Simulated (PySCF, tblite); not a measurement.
Isomers of C8H8OS. All values are computed: GFN2-xTB (tblite) harmonic vibrations without scaling, gas phase. Against measured fundamentals such values can be off by several per cent, at times by over 20. Modes of hydrogen on sulfur can be 10 to 20 % off. One conformer each.

Electronic energies: PBE0/pcSseg-1 single points on the GFN2-xTB geometries (PySCF, gas phase).

| SMILES | electronic energy, lowest = 0 (kJ/mol) |
| --- | --- |
| CC(=O)c1ccc(S)cc1 | 0.0 |
| C=C[S@@](=O)c1ccccc1 | 235.2 |
| C[S@](=O)C1c2ccccc21 | 405.9 |

How do GFN2-xTB zero-point energies change the relative energies?

| SMILES | ZPE (kJ/mol) | of it from modes above 1550 cm⁻¹ | electronic (kJ/mol) | with ZPE, lowest = 0 (kJ/mol) | lowest mode (cm⁻¹) | rings |
| --- | --- | --- | --- | --- | --- | --- |
| CC(=O)c1ccc(S)cc1 | 347.8 | 172.1 | 0.0 | 0.0 | 35 | 1 |
| C=C[S@@](=O)c1ccccc1 | 350.4 | 177.0 | 235.2 | 237.8 | 46 | 1 |
| C[S@](=O)C1c2ccccc21 | 349.6 | 167.0 | 405.9 | 407.6 | 31 | 2 |

The zero-point energies span 2.6 kJ/mol, from `CC(=O)c1ccc(S)cc1` to `C=C[S@@](=O)c1ccccc1`. The order is unchanged.

And how do the electronic energies of GFN2-xTB itself compare?

`CC(=O)c1ccc(S)cc1` 0.0; `C=C[S@@](=O)c1ccccc1` 149.7; `C[S@](=O)C1c2ccccc21` 274.3 kJ/mol, lowest = 0. Against the energies above, taken from the same isomer `CC(=O)c1ccc(S)cc1`, the largest difference is 131.6 kJ/mol.

Wall time of the runs with 18 atoms in the input, where recorded: PBE0/pcSseg-1 NMR shielding in PySCF (3 runs), 41 to 50 s each. They ran on one thread of Arm Neoverse V1 (where recorded). The times give a sense of scale. Some hosts were shared with other jobs, which can slow a run.
